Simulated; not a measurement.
Values are calculated unless marked as measured or tabulated.
Br2+, 33 electrons, occupied as [Ar] 3d10 4s2 4p3 (the NIST ground configuration). Level of theory: scalar-relativistic Kohn-Sham, r2SCAN, spin-unpolarised, spherical densities, finite nucleus; meta-GGA in the generalised Kohn-Sham scheme; Fermi nuclear charge, rms radius 4.1629 fm (a radial shooting solver on a logarithmic mesh with Libxc functionals).

Local quantities along the radius. ELF = 1/(1 + alpha^2) is the electron localisation function; alpha = (tau - tau_W)/tau_unif compares the Pauli kinetic energy density with that of the uniform gas; -r V(r) is the screened charge that the Kohn-Sham potential presents (atomic units); r v_xc is r times the local exchange-correlation potential (hartree bohr, multiplicative part alone); 4 pi r^2 rho is in e/bohr. tau is taken from the large components.

| r (bohr) | ELF | alpha | -r V(r) | r v_xc | 4 pi r^2 rho |
|---|---|---|---|---|---|
| 0.00331 | 1.000 | 0.02094 | 34.56 | -0.1501 | 3.794 |
| 0.003823 | 1.000 | 0.02178 | 34.49 | -0.1659 | 4.836 |
| 0.00438 | 0.999 | 0.02281 | 34.41 | -0.1827 | 6.050 |
| 0.005058 | 0.999 | 0.02420 | 34.31 | -0.2025 | 7.622 |
| 0.005842 | 0.999 | 0.02597 | 34.19 | -0.2246 | 9.532 |
| 0.006693 | 0.999 | 0.02811 | 34.07 | -0.2477 | 11.68 |
| 0.007729 | 0.999 | 0.03101 | 33.92 | -0.2744 | 14.35 |
| 0.008855 | 0.999 | 0.03455 | 33.76 | -0.3020 | 17.26 |
| 0.01023 | 0.998 | 0.03946 | 33.56 | -0.3335 | 20.72 |
| 0.01172 | 0.998 | 0.04562 | 33.35 | -0.3653 | 24.30 |
| 0.01353 | 0.997 | 0.05447 | 33.09 | -0.4010 | 28.30 |
| 0.0155 | 0.996 | 0.06605 | 32.82 | -0.4364 | 32.12 |
| 0.0179 | 0.993 | 0.08345 | 32.50 | -0.4753 | 35.97 |
| 0.02068 | 0.988 | 0.1091 | 32.13 | -0.5156 | 39.32 |
| 0.02369 | 0.979 | 0.1454 | 31.75 | -0.5550 | 41.72 |
| 0.02736 | 0.960 | 0.2045 | 31.30 | -0.5983 | 43.18 |
| 0.03134 | 0.921 | 0.2921 | 30.82 | -0.6387 | 43.38 |
| 0.0362 | 0.839 | 0.4385 | 30.26 | -0.6669 | 42.35 |
| 0.04147 | 0.703 | 0.6503 | 29.62 | -0.6468 | 40.47 |
| 0.0479 | 0.518 | 0.9641 | 28.83 | -0.5718 | 38.10 |
| 0.05487 | 0.373 | 1.298 | 28.07 | -0.5556 | 36.26 |
| 0.06337 | 0.299 | 1.531 | 27.28 | -0.6167 | 35.59 |
| 0.07319 | 0.314 | 1.478 | 26.42 | -0.6985 | 36.88 |
| 0.08385 | 0.406 | 1.211 | 25.49 | -0.7334 | 39.99 |
| 0.09684 | 0.557 | 0.8923 | 24.54 | -0.8784 | 44.58 |
| 0.1109 | 0.688 | 0.6737 | 23.52 | -0.9682 | 48.84 |
| 0.1281 | 0.770 | 0.5471 | 22.33 | -1.018 | 51.49 |
| 0.1468 | 0.790 | 0.5159 | 21.16 | -1.048 | 50.92 |
| 0.1695 | 0.744 | 0.5858 | 19.88 | -1.075 | 46.70 |
| 0.1942 | 0.612 | 0.7971 | 18.56 | -1.020 | 40.33 |
| 0.2243 | 0.395 | 1.236 | 17.05 | -0.8682 | 33.38 |
| 0.2591 | 0.257 | 1.701 | 15.68 | -0.9161 | 28.81 |
| 0.2968 | 0.269 | 1.650 | 14.22 | -0.8280 | 28.04 |
| 0.3428 | 0.425 | 1.163 | 13.02 | -1.125 | 30.47 |
| 0.3927 | 0.616 | 0.7897 | 11.78 | -1.296 | 33.66 |
| 0.4535 | 0.739 | 0.5946 | 10.44 | -1.385 | 35.17 |
| 0.5196 | 0.777 | 0.5351 | 9.196 | -1.376 | 33.25 |
| 0.6001 | 0.758 | 0.5650 | 8.053 | -1.364 | 27.86 |
| 0.6875 | 0.677 | 0.6909 | 7.092 | -1.293 | 21.13 |
| 0.794 | 0.504 | 0.9916 | 6.116 | -1.088 | 14.30 |
| 0.9169 | 0.296 | 1.544 | 5.280 | -0.8876 | 9.228 |
| 1.051 | 0.195 | 2.033 | 4.744 | -0.8662 | 6.411 |
| 1.213 | 0.235 | 1.803 | 4.323 | -0.9246 | 5.007 |
| 1.39 | 0.431 | 1.150 | 4.017 | -1.013 | 4.396 |
| 1.605 | 0.664 | 0.7108 | 3.672 | -1.017 | 3.825 |
| 1.839 | 0.762 | 0.5593 | 3.404 | -1.003 | 3.094 |
| 2.124 | 0.757 | 0.5665 | 3.179 | -0.9654 | 2.173 |
| 2.433 | 0.670 | 0.7010 | 2.980 | -0.8762 | 1.348 |
| 2.81 | 0.483 | 1.035 | 2.631 | -0.5887 | 0.6856 |
| 3.246 | 0.239 | 1.784 | 2.214 | -0.1996 | 0.2869 |
| 3.718 | 0.079 | 3.413 | 2.093 | -0.08865 | 0.1035 |
| 4.294 | 0.016 | 7.755 | 2.163 | -0.1615 | 0.02800 |
| 4.92 | 0.003 | 19.40 | 2.120 | -0.1201 | 0.006403 |
| 5.682 | 0.000 | 61.06 | 2.065 | -0.06453 | 0.001007 |
| 6.51 | 0.000 | 219.2 | 2.028 | -0.02834 | 0.0001290 |

On this mesh the ELF has minima near r = 0.063, 0.26, 1.1 bohr, which separate the shells, and maxima near 0.0017 (1.00), 0.15 (0.79), 0.52 (0.78), 1.8 (0.76).

Self-consistent cycle (total energy in hartree, residual of the potential): 1: -2599.911389, 7e+00; 2: -2603.983362, 3e+00; 3: -2605.467761, 7e-01; 4: -2605.495334, 3e-01; 5: -2605.513932, 1e-01; 6: -2605.515451, 5e-03; 7: -2605.515457, 8e-04; 8: -2605.515455, 2e-05; 9: -2605.515455, 1e-05; 10: -2605.515455, 9e-06; 11: -2605.515455, 2e-06.

Run time: the calculation behind this took 0.1 s on one thread (processor not recorded).
